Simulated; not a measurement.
`C=C[NH][Zn][CH3]` and `C=C[NH][GeH2][F]` differ in one atom or group.

PBE0-D4/def2-TZVP geometries, multiplicity 1. Each molecule was computed in one conformer, which needn't be the lowest.

Scalar relativity is left out up to krypton.

```json
{"property": "size of the dipole moment (B3LYP/def2-TZVPP) / D", "`C=C[NH][Zn][CH3]`": "2.05"}
{"property": "HOMO energy (PBE0/def2-TZVPP) / eV", "`C=C[NH][Zn][CH3]`": "-5.45"}
{"property": "HOMO energy (ωB97M-V/def2-TZVPP) / eV", "`C=C[NH][Zn][CH3]`": "-7.65"}
{"property": "size of the dipole moment (PBE/def2-TZVPP) / D", "`C=C[NH][Zn][CH3]`": "2.05"}
{"property": "HOMO–LUMO gap (ωB97M-V/def2-TZVPP) / eV", "`C=C[NH][Zn][CH3]`": "8.74"}
{"property": "HOMO–LUMO gap (PBE/def2-TZVPP) / eV", "`C=C[NH][Zn][CH3]`": "3.48"}
```

Problem. Give the same properties after the change, and the shifts. (Best estimate.)

Solution. The calculation gave: 
| property | `C=C[NH][GeH2][F]` | shift |
| --- | --- | --- |
| size of the dipole moment (B3LYP/def2-TZVPP) / D | 2.04 | -0.01 |
| HOMO energy (PBE0/def2-TZVPP) / eV | -6.33 | -0.88 |
| HOMO energy (ωB97M-V/def2-TZVPP) / eV | -8.53 | -0.88 |
| size of the dipole moment (PBE/def2-TZVPP) / D | 1.93 | -0.12 |
| HOMO–LUMO gap (ωB97M-V/def2-TZVPP) / eV | 10.70 | 1.96 |
| HOMO–LUMO gap (PBE/def2-TZVPP) / eV | 4.59 | 1.11 |

With PBE0 the HOMO falls by 0.88 eV and the LUMO rises by 0.46 eV, so the gap widens by about 1.34 eV. PBE moves the HOMO by -0.84 eV and ωB97M-V by -0.88 eV. Dipoles are sizes alone; their direction can turn.

B3LYP here is the variant with VWN-RPA as its local correlation; programs differ in this.

Positive LUMOs are unbound, so they and the gaps depend on the basis.

Wall times of runs on species here (11 to 12 atoms): PBE0-D4/def2-TZVPP single point (2 runs), 3.6 to 3.7 s each; B97M-V/def2-TZVPP single point, 11 s; wB97M-V/def2-TZVPP single point (2 runs), 13 to 15 s each; PBE0-D4/def2-TZVP relaxation (2 runs), 32 s each; PBE0-D4/def2-TZVP vibrational analysis, 3 min. They ran on 4 threads of Arm Neoverse V1 or Arm Neoverse V2. The hosts were shared with other jobs. The program was a development build.
